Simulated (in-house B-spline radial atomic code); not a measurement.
**Hs: [Rn] 5f14 6d5 7s2 8p1 (an excited or competing configuration)**

All numbers are computed (Dirac-Hartree-Fock, average of configuration; Fermi nucleus of rms radius 5.96664 fm) with an all-electron radial atomic-structure program (B-spline basis), not measured.

Screening seen three ways: the hydrogenic charge with the same mean radius, Z_r = [3n² - l(l+1)]/(2<r>), the one with the same energy, Z_e = n√(-2ε), and Slater's rules. Values are occupation-weighted means over j. An effective charge above Z reflects the relativistic contraction of the inner shells.

```tsv
shell	electrons	ε (eV)	<r> (bohr)	Z_r	Z_e	Slater
1s	2	-174490	0.01052	142.61	113.25	107.70
2s	2	-35057	0.04318	138.96	101.52	103.85
2p	6	-28123	0.04235	118.05	90.93	103.85
3s	2	-9399.5	0.1138	118.61	78.85	96.75
3p	6	-7488.1	0.1207	103.57	70.38	96.75
3d	10	-5802	0.1134	92.61	61.95	86.85
4s	2	-2682.5	0.2446	98.11	56.17	80.25
4p	6	-2045	0.2678	85.89	49.04	80.25
4d	10	-1418.9	0.2802	74.94	40.85	68.85
4f	14	-884.35	0.2679	67.20	32.25	57.45
5s	2	-691.3	0.4915	76.30	35.64	50.35
5p	6	-477.19	0.5564	65.60	29.61	50.35
5d	10	-254.67	0.6407	53.85	21.63	36.85
6s	2	-128.46	1.038	52.04	18.44	18.35
6p	6	-69.031	1.282	41.33	13.51	18.35
5f	14	-62.895	0.8001	39.37	10.75	25.45
6d	5	-16.264	1.939	26.30	6.56	6.60
7s	2	-15.448	2.682	27.41	7.46	4.60
8p	1	-1.5875	12.35	7.69	2.73	1.30
```

The least bound orbital is 8p3/2 at -1.508 eV, and it is also the most diffuse (<r> = 12.93 bohr). The part-filled 6d shell lies below the filled 7s shell in orbital energy.

Spin-orbit splittings of the orbital energies (j = l + 1/2 above j = l - 1/2 when positive): 2p 8838 eV, 3p 2135 eV, 3d 379.2 eV, 4p 605 eV, 4d 102 eV, 4f 29.17 eV, 5p 165.9 eV, 5d 24.6 eV, 6p 33.17 eV, 5f 4.721 eV, 6d 1.85 eV, 8p 0.2378 eV.

For the 1s electron the small component carries 18.8 % of the norm, the zero-frequency Breit interaction raises the level by 914.8 eV, self-energy by 702.7 eV, and vacuum polarisation lowers it by 229.6 eV.

Time and hardware: the run behind this took 4 s of wall time on one thread (processor not recorded).
